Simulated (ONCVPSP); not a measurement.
# Before and after: ONCV potential for mendelevium

| Item | Value |
| --- | --- |
| Element | mendelevium |
| Generator | ONCVPSP 4.0.1 |
| Type | optimised norm-conserving Vanderbilt (ONCV) |
| Functional | LDA (Perdew-Wang 92) |
| Relativity | non-relativistic |
| Frozen core | [Xe] 4f14 5d10 5f12 |
| Valence charge | 11 |
| Reference configuration | 6s2 6p6 6d1 7s2 |
| Partial waves | 6s+7s: rc 2.05 bohr, ncon 4, nbas 8, qcut 5.7 1/bohr, 2 projectors; 6p: rc 1.85 bohr, ncon 5, nbas 10, qcut 5.3 1/bohr, 3 projectors, debl 0.8 Ha; 6d: rc 3.65 bohr, ncon 4, nbas 9, qcut 4.5 1/bohr, 1 projector |
| Local potential | polynomial inside 1.55 bohr (lpopt 2, dvloc0 0 Ha) |
| Core correction | polynomial model core, fcfact 0.65 |

In the p channel the program set the typed energies aside and used -0.971, 0.250, 1.050 Ha.

Change: p: qcut 4.5.

Cutoffs: the cutoffs (Ha) at which the residual kinetic energy of the hardest occupied pseudo-wave falls to 1 and 0.1 mHa per electron; they do not see the model core or the augmentation charge, which bear on the density cutoff. Errors are all-electron minus pseudo energies relative to the spin-unpolarised reference configuration.

Predict the effect on cutoff, ghosts and configuration errors.

The potential gets harder (17 Ha and 87 Ha → 57 Ha and 96 Ha); a bound ghost appears in p, which as a rule spoils a file; the errors of the 4 common tests hardly move.

```csv
quantity,base,changed
"cutoff, loose",17 Ha,57 Ha
"cutoff, tight",87 Ha,96 Ha
loose cutoff by channel,"s 12 Ha, p 17 Ha, d 6.2 Ha","s 12 Ha, p 57 Ha, d 6.2 Ha"
bound ghosts,none,p
GHOST(+) flags under 300 eV,s at 154.1 eV,s at 154.1 eV
"error for 6s2 6p6 6d1 7s1, meV [ΔE 6.24 eV]",-0.8,-0.7
"error for 6s2 6p6 6d1 7s0, meV [ΔE 17.56 eV]",-7.1,-7.0
"error for 6s2 6p6 6d0 7s0, meV [ΔE 37.88 eV]",-35,-34
"error for 6s2 6p6 6d1.5 7s1.5, meV [ΔE 0.21 eV]",+0.5,+0.4
s: phases at 2.09 bohr within 0.05 rad from the reference energy up to (Ha; the scan ends near 5),to the end of the scan,to the end of the scan
p: phases at 1.87 bohr within 0.05 rad from the reference energy up to (Ha; the scan ends near 5),to the end of the scan,to the end of the scan
d: phases at 3.70 bohr within 0.05 rad from the reference energy up to (Ha; the scan ends near 5),0.5,0.5
"rms error of d²Exc/dni dnj with the model core, mHa",0.15,0.12
```

 A true bound ghost makes a file unfit for plane-wave use even where its test errors are small: the radial tests pick states by their node count and pass the ghost by.

Cost: of two timed runs behind this, the shorter took 7.7 s of wall time and the longer 9 s, on one thread (processor not recorded).
